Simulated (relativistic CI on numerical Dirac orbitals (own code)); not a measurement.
# Forbidden transitions in Og⁹⁹⁺

Computed by Dirac-Coulomb-Breit CI, separate exchange-only KLI orbitals for each configuration, model QED, unscaled Slater integrals (own radial code, finite nucleus).

Configurations in the expansion (outside the closed core [Ne]): 3s²3p⁶3d, 3s²3p⁵3d², 3s3p⁶3d², 3s²3p⁶4s, 3s²3p⁶4p, 3s²3p⁶4d, 3s²3p⁵3d4s, 3s²3p⁶4f, 3s²3p⁵3d4p, 3p⁶3d³, 3p⁵3d⁴, 3p⁵3d³4s. Double excitations out of closed p, d and f shells are left out; levels of such configurations are missing from the list, as are those of other unlisted configurations, and high levels can miss mixing partners. These lack a partner that the ground configuration has and come out too high: 3s²3p⁵3d4p.

```
λ vac (Å)                   Lower                  Upper  Type   A (s⁻¹)  E lower (10³ cm⁻¹)  E upper (10³ cm⁻¹)
   2.1914      3s²3p⁶3d ²D3/2 [1]    3s²3p⁶4s ²S1/2 [54]    E2  4.95e+11                 0.0             45632.9
   2.4830      3s²3p⁶3d ²D5/2 [7]    3s²3p⁶4s ²S1/2 [54]    E2  6.04e+11              5358.7             45632.9
   3.1142  3s²3p⁵3d² ⁴G°11/2 [23]  3s²3p⁵3d² ⁴D°7/2 [55]    E2  8.13e+10             14448.8             46559.8
   3.1168  3s²3p⁵3d² ²H°11/2 [11]  3s²3p⁵3d² ²H°9/2 [41]    E2  2.65e+10              9255.7             41339.5
   3.1168  3s²3p⁵3d² ²H°11/2 [11]  3s²3p⁵3d² ²H°9/2 [41]    M1  2.66e+11              9255.7             41339.5
   3.1218    3s²3p⁵3d² ⁴G°9/2 [9]  3s²3p⁵3d² ⁴G°7/2 [38]    M1  2.25e+11              9119.3             41152.5
   3.1289   3s²3p⁵3d² ⁴F°7/2 [10]  3s²3p⁵3d² ⁴G°7/2 [38]    M1  7.02e+10              9192.7             41152.5
   3.1303   3s²3p⁵3d² ⁴F°9/2 [25]  3s²3p⁵3d² ⁴D°7/2 [55]    M1  1.13e+11             14614.1             46559.8
   3.1385   3s²3p⁵3d² ²G°7/2 [16]  3s²3p⁵3d² ²H°9/2 [41]    E2  2.87e+10              9477.6             41339.5
   3.1385   3s²3p⁵3d² ²G°7/2 [16]  3s²3p⁵3d² ²H°9/2 [41]    M1  3.09e+10              9477.6             41339.5
   3.1397   3s²3p⁵3d² ²G°7/2 [14]  3s²3p⁵3d² ⁴G°7/2 [38]    M1  5.93e+10              9302.4             41152.5
   3.1438   3s²3p⁵3d² ²G°9/2 [18]  3s²3p⁵3d² ²H°9/2 [41]    E2  3.78e+10              9531.1             41339.5
   3.1438   3s²3p⁵3d² ²G°9/2 [18]  3s²3p⁵3d² ²H°9/2 [41]    M1  1.28e+11              9531.1             41339.5
   3.1474   3s²3p⁵3d² ⁴D°5/2 [17]  3s²3p⁵3d² ⁴D°3/2 [40]    M1  1.89e+11              9514.8             41286.7
   3.1487   3s²3p⁵3d² ⁴S°3/2 [19]  3s²3p⁵3d² ⁴P°1/2 [42]    M1  1.98e+11              9585.0             41344.3
   3.1624   3s²3p⁵3d² ²G°9/2 [18]  3s²3p⁵3d² ⁴G°7/2 [38]    M1  3.12e+10              9531.1             41152.5
   3.1677   3s²3p⁵3d² ²F°7/2 [28]  3s²3p⁵3d² ⁴D°7/2 [55]    M1  1.43e+11             14990.9             46559.8
   3.1811   3s²3p⁵3d² ²F°5/2 [21]  3s²3p⁵3d² ²H°9/2 [41]    E2  2.82e+10              9904.2             41339.5
   3.1983   3s²3p⁵3d² ²D°5/2 [30]  3s²3p⁵3d² ⁴D°7/2 [55]    M1  1.12e+11             15293.0             46559.8
   3.2002   3s²3p⁵3d² ²F°5/2 [21]  3s²3p⁵3d² ⁴G°7/2 [38]    M1  4.39e+10              9904.2             41152.5
```

Terms are leading LS components. Brackets give the number of a level in order of energy, since labels repeat. The list gives strong lines, with weight on those to low levels, among the lowest 200 of 570 levels, so that lines to higher ones, which can be the strongest, are missing. Levels whose partners in the same complex of configurations lie outside the list can be far off, and so can their lines. Rates are taken at the computed energies, electric ones in the length gauge.

At this charge energies of transitions that change n are usually good to better than 1 %, and those within a shell (Δn = 0) to a few per cent.

LS names give the leading component of a level, which can be under half, so a name can repeat, a term be missing and a line seem to break the LS rules.

Run time: the run behind this took 0.95 s of wall time on one thread of Arm Neoverse N1. The host was shared with other jobs.
